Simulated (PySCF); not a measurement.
Cartesian coordinates in Å; atom numbers follow the order of the lines, from 1:
```xyz
10

Cu    0.3024   -0.8368    0.1293
As    0.3239   -0.8299    2.4311
H     1.0404    0.2691    3.1822
H     0.9260   -1.9934    3.1840
H    -0.9750   -0.7607    3.2020
Se    0.2675   -0.8683   -2.1279
C    -0.3520    0.9735   -2.4372
H    -1.3580    1.1326   -2.0271
H    -0.3911    1.1277   -3.5244
H     0.3406    1.7094   -2.0075
```

Geometry: PBE0-D3(BJ)/def2-SVP; GIAO shifts from PySCF, gas phase, non-relativistic, averaged over equivalent atoms.

At PBE/pcSseg-1 (pcSseg-2 on Cu) (202 basis functions, 54 s wall time on 1 thread of an Arm Neoverse V1, shared host):
```tsv
atoms	δ (ppm)
As2	104.7
H3/H4/H5	3.79
H8/H9/H10	1.80
Se6	-120.6
C7	5.8
```

Chemical shifts δ = σref − σ; ⁷⁵As (1871.14 ppm) vs AsH3; ¹H (31.20 ppm) and ¹³C (180.03 ppm) vs TMS; ⁷⁷Se (1669.66 ppm) against Me2Se, all at this level.

Question: Predict the values at B3LYP/pcSseg-1 (pcSseg-2 on Cu) on the same geometry.

Answer: 
```tsv
atoms	δ at B3LYP/pcSseg-1 (pcSseg-2 on Cu)	change
As2	99.5	-5.2
H3/H4/H5	3.56	-0.23
H8/H9/H10	1.71	-0.09
Se6	-193.9	-73.3
C7	5.2	-0.6
```

δ = σ(ref) − σ, references computed at the same level: AsH3 for ⁷⁵As (1863.78 ppm); ¹H (31.38 ppm) and ¹³C (179.24 ppm) vs TMS; Me2Se for ⁷⁷Se (1680.17 ppm).

The largest change is at Se6 (selenium bonded to C, Cu). Cost: 202 basis functions, 36 s wall time on 1 thread of an Arm Neoverse V1, shared host.

Relativistic effects, spin–orbit coupling among them, are left out; they matter for As, Se and for the light atoms bonded to it.
